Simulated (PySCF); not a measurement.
## Computed vibrations of Hg(CO3)

Hg(CO3) (singlet). PySCF 2.14.0, RKS PBE0, Hg def2-SVP with ECP60, O def2-SVP, C def2-SVP; non-relativistic Hamiltonian with scalar-relativistic core potentials where named; density fitting; no spin-orbit coupling. Central differences of gradients.

```xyz
5

Hg    0.0000    0.0000   -0.5719
O     1.1299    0.0000    1.2607
O    -1.1299    0.0000    1.2607
C     0.0000    0.0000    1.9966
O     0.0000    0.0000    3.2027
```

Run from Python with OMP_NUM_THREADS=2. Where DIIS fails, smearing, a level shift and second-order steps follow.
It took 29 s on 2 threads of Arm Neoverse V2, on a shared host.

What are the harmonic wavenumbers and infrared intensities?

Modes are labelled in C2v; negative numbers are unstable modes, those under 60 cm⁻¹ near the noise; a finer grid moves soft modes by up to 10 cm⁻¹.
```csv
cm⁻¹,km/mol,symmetry
-685,–,b2
70,1.8,b1
318,9.4,a1
415,33.8,b2
755,1.4,a1
765,11.0,b1
854,108.8,b2
961,48.8,a1
1790,264.3,a1
```

Is this a minimum?

No: 1 unstable; the lowest moves the atoms so:
```
Hg   0.02  0.00  0.00
O   -0.13  0.00  0.07
O   -0.13  0.00 -0.07
C   -0.79  0.00  0.00
O    0.57  0.00  0.00
```
